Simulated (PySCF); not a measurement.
Finite-field polarisability of As⁻ (arsenic, charge -1)

[Ar] 3d10 4s2 4p4, high-spin 3P determinant. Computed with PySCF 2.14 in aug-cc-pVTZ-PP with ECP10MDF, with scalar relativity through the core potential. Frozen: 3s2 3p6 3d10. Energy changes in a uniform field (μhartree):

```tsv
axis	F (au)	HF	MP2	CCSD	CCSD(T)
x	0.0018	-104.747	-112.167	-112.884	-115.129
x	0.0036	-419.304	-449.043	-451.944	-460.948
y	0.0013	-102.033	-107.408	-109.313	-112.441
y	0.0026	-409.610	-428.827	-437.912	-450.163
```

By symmetry the remaining axis equals x.

**Question.** Derive α along x at CCSD(T) from the two fields.

**Answer.** With ΔE = −αF²/2 − γF⁴/24, α = −(16 ΔE(F) − ΔE(2F))/(6F²) = 71.05 bohr³.

**Question.** And the mean polarisability at each level?

**Answer.** The components xx, yy, zz at CCSD(T) are 71.05, 133.0, 71.05, the third axis being equal by symmetry to one of the two computed. Means: HF 83.30, MP2 88.54, CCSD 89.54, CCSD(T) 91.71 bohr³.

The polarisability of an anion needs two sets of diffuse s and p functions; this basis lacks them, so these values show the method and not the converged property.
